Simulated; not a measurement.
Stepwise reaction of `CB(C)C=O` with water, as a gas-phase model of exchange steps in deposition or etching. ΔE in kJ/mol; ΔG adds harmonic PBE0-D4 terms to CCSD(T)/CBS, at 1 bar.

Program: an electronic-structure code. Geometries: PBE0-D4/def2-TZVP. ΔE: electronic, gas phase. CCSD(T)/CBS is the MP2 limit (def2-TZVPP, def2-QZVPP) plus CCSD(T) − MP2 in def2-TZVPP, frozen cores. This one scheme is used for every species. DFT in def2-TZVPP. B3LYP here is the variant with VWN-RPA as its local correlation; programs differ in this. One conformer a species, not always the lowest.

```json
{"step": "1", "reaction": "`CB(C)C=O` + H₂O → `CB(O)C=O` + CH₄", "PBE-D4": "-147.6", "B3LYP-D4": "-153.4", "ωB97M-V": "-154.5", "CCSD(T)/CBS": "-149.2", "ΔG(600 K)": "-121.4"}
{"step": "2", "reaction": "`CB(O)C=O` + H₂O → `O=CB(O)O` + CH₄", "PBE-D4": "-129.5", "B3LYP-D4": "-137.7", "ωB97M-V": "-134.2", "CCSD(T)/CBS": "-129.0", "ΔG(600 K)": "-112.9"}
```

Task: By hand: ΔE of the 2 steps together at CCSD(T)/CBS.

Result: (-149.2) + (-129.0) = -278.2 kJ/mol, or -139.1 kJ/mol a step.

In ΔE each step is higher than the one before. All are downhill at CCSD(T)/CBS. ΔG lies between -121.4 and -112.9 kJ/mol a step. PBE-D4 differs from CCSD(T)/CBS by -0.5 to 1.6 kJ/mol a step. Isolated molecules leave out the surface, adducts and barriers. Largest T1 diagnostic: 0.015.

Wall times of runs on species here (3 to 12 atoms): PBE-D4/def2-TZVPP single point (5 runs), 0.25 to 8.5 s each; PBE0-D4/def2-TZVP vibrational analysis (5 runs), 0.8 s to 4.7 min each. They ran on 2 to 4 threads of various Arm Neoverse and Intel Xeon processors (where recorded). Some hosts were shared with other jobs. The program was a development build.
